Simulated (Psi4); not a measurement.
Input for Psi4:
```
memory 2 GB

molecule {
-1 1
C    -0.00000000   -0.00000000   -0.64624071
N     0.00000000    0.00000000    0.55392061
}

set {
  basis def2-tzvp
  scf_type pk
  puream true
  d_convergence 1e-8
  dft_radial_points 99
  dft_spherical_points 590
}

energy('cam-b3lyp')
print_variables()
```

Question: What number of basis functions does Psi4 with CAM-B3LYP/def2-TZVP give?

Answer: 62

Question: What is the computed nuclear repulsion energy (CAM-B3LYP/def2-TZVP)?

Answer: 18.5187 Eh

Question: What is the computed total energy (CAM-B3LYP/def2-TZVP)?

Answer: -2526.4758 eV
